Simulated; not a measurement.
System: HfO$_{2}$, charge 0, multiplicity 1. SMILES: [O]=[Hf]=[O]
Structure (B3LYP-D3(BJ)/def2-TZVP minimum search):
```xyz
3

Hf     0.0690     0.1382     0.1135
O      0.7981    -0.4296    -1.4190
O     -1.4190    -0.8146     0.3972
```
Charge 0, spin multiplicity 1.

Property: vertical triplet-singlet gap (E(triplet) - E(singlet); each state is the SCF solution reached for its spin; the UHF <S^2> is 2.20 for the triplet (pure: 2.00); for the triplet the Hartree-Fock reference is unstable and T1 is 0.052; for the singlet T1 is 0.029), in kcal/mol. Open shells are spin-unrestricted. No spin-orbit coupling. In def2 rows, elements after Kr have scalar-relativistic effective core potentials. 

| level | program | vertical triplet-singlet gap (kcal/mol) |
|---|---|---|
| PBE0/def2-TZVPD | unnamed code | 32.1 |
| BHLYP/def2-TZVPD | unnamed code | ___ |
| CAM-B3LYP/def2-TZVPD | unnamed code | 32.9 |
| wB97X-V/def2-TZVPD | unnamed code | 38.0 |

Some entries are withheld; supply them.


- BHLYP/def2-TZVPD, vertical triplet-singlet gap (kcal/mol): 28.5
